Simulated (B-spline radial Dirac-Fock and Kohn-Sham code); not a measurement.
These are calculated numbers from an atomic code on a B-spline grid; the model is Dirac-Fock (average of configuration) total-energy differences with a finite nucleus, the Breit interaction including its frequency dependence, and self-energy and vacuum-polarisation corrections. Free neutral atoms.

Problem. Order these X-ray lines by photon energy, lowest first.
A. Ra Mα2
B. Es Mζ2
C. Sr Lα2
D. Ca Kα1
E. Ho Mγ
F. Sn Lα1

Solution. E (1577.1 eV), C (1806.5 eV), A (2820.7 eV), B (2925.6 eV), F (3444.7 eV), D (3690.6 eV).
